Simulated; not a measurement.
```yaml
crystal:
  periodic: [false, false, false]
  atoms:
    - {symbol: C, position_ang: [-0.843756, -0.427205, 1.495953]}
    - {symbol: Si, position_ang: [-0.445381, 0.322439, -0.164673]}
    - {symbol: N, position_ang: [-0.321187, -0.929229, -1.338261]}
    - {symbol: C, position_ang: [1.231428, 1.199676, -0.107471]}
    - {symbol: N, position_ang: [2.268052, 0.779258, -0.710348]}
    - {symbol: H, position_ang: [-0.823356, 0.338215, 2.275555]}
    - {symbol: H, position_ang: [-0.108512, -1.191220, 1.761250]}
    - {symbol: H, position_ang: [-1.836703, -0.882820, 1.499004]}
    - {symbol: H, position_ang: [-1.470347, 1.343936, -0.532685]}
    - {symbol: H, position_ang: [-0.465782, -0.751648, -2.318212]}
    - {symbol: H, position_ang: [-0.557946, -1.877436, -1.100229]}
    - {symbol: H, position_ang: [1.354518, 2.123903, 0.473861]}
    - {symbol: H, position_ang: [2.039472, -0.082470, -1.218944]}
basis:
  gaussian: {orbitals: cc-pVTZ-DK}
total_charge: 1
magnetization: {spin_polarized: true, initial_magnetization: 1}
hamiltonian: {xc: {name: HF}}
correlation: {active_space: {window: {electrons: 6, orbitals: 2}}}
output: {forces: true}
```

```sh
$ dft run in.yaml --threads 4 --pin off --events-out ev --progress --plain --max-ram 10444MiB
```

(1) How does the program answer? (An estimate is asked.)

Answers

(1) The program gave: The input was rejected before any iteration.
```
Error: invalid value for `correlation.active_space`: it starts from restricted Hartree–Fock orbitals; set hamiltonian.xc: hf without magnetization.spin_polarized
```
